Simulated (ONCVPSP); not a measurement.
# Pseudopotential generation for francium (Fr): ONCV, LDA (Perdew-Wang 92), scalar-relativistic.

francium, optimised norm-conserving Vanderbilt (ONCV), made with ONCVPSP 4.0.1 (LDA (Perdew-Wang 92), scalar-relativistic). Core [Xe] 4f14 5d10, reference 6s2 6p6 7s1. Waves: 6s+7s: rc 2.90 bohr, ncon 5, nbas 9, qcut 4.6 1/bohr, 2 projectors; 6p: rc 3.50 bohr, ncon 5, nbas 9, qcut 4.3 1/bohr, 2 projectors, debl 3.3 Ha; d scattering state at 0.23 Ha: rc 3.15 bohr, ncon 4, nbas 7, qcut 2.9 1/bohr, 2 projectors, debl 1.8 Ha. Local part: polynomial inside 1.90 bohr (lpopt 2, dvloc0 4 Ha). Core correction: Teter function, fcfact 1.75, rcfact 1.6.

In the d channel the program set the typed energies aside and used 0.050, 1.850 Ha.

All-electron outer shells of the reference configuration (LDA (PZ), scalar-relativistic, ld1.x):

```tsv
shell	level (eV)	outermost node (bohr)	outermost maximum (bohr)
6s	-28.70	0.88	1.58
6p	-12.34	1.01	1.93
7s	-2.34	2.12	4.52
```

(1) Estimate the cutoffs (Ha) at which the residual kinetic energy of the hardest occupied pseudo-wave falls to 1 and 0.1 mHa per electron.

(2) What does a ghost test show?

(3) Which valence shell sets the plane-wave cutoff?

(4) Tests: 6s2 6p6 7s0; 6s2 6p6 7s0.5; 6s2 6p6 7s0 7p1; 6s2 6p5 7s1. Which has the largest error in its energy relative to the reference configuration, and how large is it?

Answers

(1) 7.3 Ha and 8.7 Ha.

(2) No bound ghost flagged; no localised positive-energy state flagged.

(3) 6s: 7 Ha for 1 mHa per electron, against 6 Ha for 7s.

(4) 6s2 6p5 7s1, with -32 meV (all-electron minus pseudo) on +16.45 eV.

Timing: the ONCVPSP run behind this took 4.6 s (wall time) on one thread (processor not recorded).
